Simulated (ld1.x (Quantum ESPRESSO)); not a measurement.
## Nd: TM pseudisation with LDA (PZ), scalar-relativistic reference atom.

- Element: Nd
- Generator: ld1.x (Quantum ESPRESSO) 7.5
- Type: norm-conserving Troullier–Martins (Kleinman–Bylander form)
- Functional: LDA (PZ)
- Relativity: scalar-relativistic
- Frozen core: [Kr] 4d10
- Valence charge: 14
- Reference configuration: 4f4 5s2 5p6 5d0 6s1 6p1
- Partial waves: 5s (bound): rc 2.35 bohr; 5d (bound, empty): rc 3.30 bohr; 4f (bound): rc 1.30 bohr; 5p (bound): rc 1.90 bohr
- Local potential: the p channel
- Core correction: none

Occupied shells without a wave of their own: 6p, 6s. They enter only through the test configuration that unscreens the potential.

All-electron outer shells of the reference configuration (LDA (PZ), scalar-relativistic, ld1.x):

```csv
shell,level (eV),outermost node (bohr),outermost maximum (bohr)
4p,-226.65,0.32,0.59
4d,-117.76,0.29,0.62
5s,-41.81,0.72,1.32
5p,-23.39,0.77,1.50
6s,-4.34,1.77,3.64
4f,-3.14,–,0.67
5d,-3.00,0.88,2.21
6p,-1.84,2.12,4.92
```

(1) Does the generator finish with these settings?

Results:

(1) No. ld1.x (Quantum ESPRESSO) 7.5 stopped with "run_pseudo: Errors in PS-KS equation": the pseudo-atom solver did not find the valence states with the expected number of nodes, which is the usual sign of a ghost state. Before that it printed "Warning: n=3, l=1 expected 1 nodes, found 0".

Cost: the calculation behind this lasted 1.1 s of wall time on one thread (processor not recorded).
